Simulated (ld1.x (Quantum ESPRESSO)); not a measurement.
**Plane-wave convergence, TM potential for Ac (Z = 89)**

Ac (Z = 89), norm-conserving Troullier–Martins (Kleinman–Bylander form), made with ld1.x (Quantum ESPRESSO) 7.5 (LDA (PZ), scalar-relativistic). Core [Xe] 4f14 5d10, reference 6s2 6p6 6d1 7s2 7p0. Waves: 6s (bound): rc 2.30 bohr; 6p (bound): rc 2.10 bohr; 5f channel at 0.45 Ry: rc 2.80 bohr; 6d (bound): rc 3.60 bohr. Local part: the d channel. Core correction: a·sin(br)/r model core inside 2.00 bohr.

Occupied shells without a wave of their own: 7s. They enter only through the test configuration that unscreens the potential, and ld1.x also counts them in the model core charge.

The pseudo-atom Hamiltonian at the reference potential is diagonalised in spherical Bessel functions j_l(qr) that vanish at 20 bohr, with q² up to the cutoff. All-electron valence levels (Ry): 6s -3.0004, 7s -0.3006, 6p -1.4882, 7p -0.0920, 6d -0.1748.

Q: How do the lowest levels (Ry) of each channel move with the cutoff, and are there ghosts?

A:

| cutoff (Ry) | s #1 | s #2 | p #1 | p #2 | f #1 | d #1 | d #2 | Σ f·Δε (mRy) |
| --- | --- | --- | --- | --- | --- | --- | --- | --- |
| 8 | -2.9141 | -0.3674 | -1.4306 | -0.0919 | 0.0904 | -0.1741 | 0.0475 | 519.7 |
| 10 | -2.9540 | -0.3676 | -1.4346 | -0.0919 | 0.0904 | -0.1747 | 0.0474 | 415.1 |
| 15 | -2.9905 | -0.3677 | -1.4705 | -0.0933 | 0.0904 | -0.1747 | 0.0474 | 126.3 |
| 18 | -2.9919 | -0.3677 | -1.4805 | -0.0938 | 0.0904 | -0.1748 | 0.0474 | 63.6 |
| 21 | -2.9929 | -0.3677 | -1.4847 | -0.0940 | 0.0904 | -0.1748 | 0.0474 | 35.9 |
| 30 | -2.9988 | -0.3677 | -1.4860 | -0.0941 | 0.0904 | -0.1748 | 0.0474 | 16.4 |
| 35 | -3.0000 | -0.3677 | -1.4871 | -0.0942 | 0.0904 | -0.1748 | 0.0474 | 7.7 |
| 40 | -3.0001 | -0.3677 | -1.4877 | -0.0942 | 0.0904 | -0.1748 | 0.0474 | 3.9 |
| 45 | -3.0001 | -0.3677 | -1.4881 | -0.0942 | 0.0904 | -0.1748 | 0.0474 | 1.4 |
| 55 | -3.0004 | -0.3677 | -1.4882 | -0.0942 | 0.0904 | -0.1748 | 0.0474 | 0.6 |
| 60 | -3.0004 | -0.3677 | -1.4882 | -0.0942 | 0.0904 | -0.1748 | 0.0474 | 0.4 |
| 400 | -3.0004 | -0.3677 | -1.4882 | -0.0942 | -0.0096 | -0.1748 | 0.0474 | 0.0 |

Result: no extra level below or beside the all-electron valence levels (s, p, f, d tested); 10 mRy is reached at 35 Ry and 1 mRy at 50 Ry.

The potential misses its own reference levels by up to 0.9 eV. ld1.x takes every shell without a wave as core, so the model core holds the 7s electrons as well and exchange and correlation see them twice. This cancels in the reference configuration, but the file is broken for other ones, and its errors say nothing about a proper core correction. Its largest configuration-test error is -5213 meV.

Run time: the run behind this needed 2.4 s on one thread (processor not recorded).
